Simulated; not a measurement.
Reactions of C₂H₇N, SMILES `CCN`.

Calculated with an electronic-structure code (gas phase, PBE0-D4/def2-TZVP geometries, no zero-point term in ΔE). CBS: MP2 limit from def2 TZ/QZ plus the TZ coupled-cluster correction, frozen cores. This one scheme is used for every species, atoms too. Open shells (•) are unrestricted, without spin–orbit coupling. Spin–orbit coupling would lower the free atoms: a little for C. def2 core potentials past Kr. For Ga, Ge, In outer-core shells are correlated without core-valence functions, so the limit isn't a true one: a few kJ/mol of doubt a bond, and 10 to 20 or more in all where bonds break to atoms. Scalar relativity is left out up to krypton. Each species was taken in one conformer, which may not be the lowest.

```tsv
reaction	MP2/CBS(def2) (eV)
`CCN` → `[CH3]`• + `[CH2]N`•	4.05
`CCN` + `[OH][InH][OH]` → `C[CH2][In]([OH])[OH]` + NH₃	-0.66
`CCN` + `[OH][Ga]([SH])[SH]` → `C[O][Ga]([SH])[SH]` + CH₃NH₂	0.73
`CCN` → 2 C• + 7 H• + N•	38.27
`CCN` + `OC(F)F` → `CCOC(F)F` + NH₃	0.05
`CCN` + `[CH3][GeH3]` → `[CH3][GeH2][CH2]N` + CH₄	-0.25
`CCN` → `[CH2]` (triplet) + CH₃NH₂	4.72
`CCN` + `BO[SiH2]S` → `BO[SiH2]SC` + CH₃NH₂	0.18
```

Give the CCSD(T)/CBS values in the same order. (An estimate is asked.)

The program gave: 3.87, -0.57, 0.68, 38.10, 0.03, -0.21, 4.59, 0.20 eV.

Largest T1 diagnostic: 0.017, for `[OH][InH][OH]`.

Wall times of runs on species here (3 to 13 atoms): PBE0-D4/def2-TZVP relaxation (17 runs), 0.85 to 66 s each on 2 to 4 threads, plus one NVIDIA H100 GPU for one of the runs; PBE0-D4/def2-TZVP vibrational analysis (14 runs), 1.7 s to 3.6 min each on 2 to 4 threads. They ran on various AMD EPYC, Arm Neoverse and Intel Xeon processors (where recorded). Some hosts and some GPUs were shared with other jobs. The program was a development build.
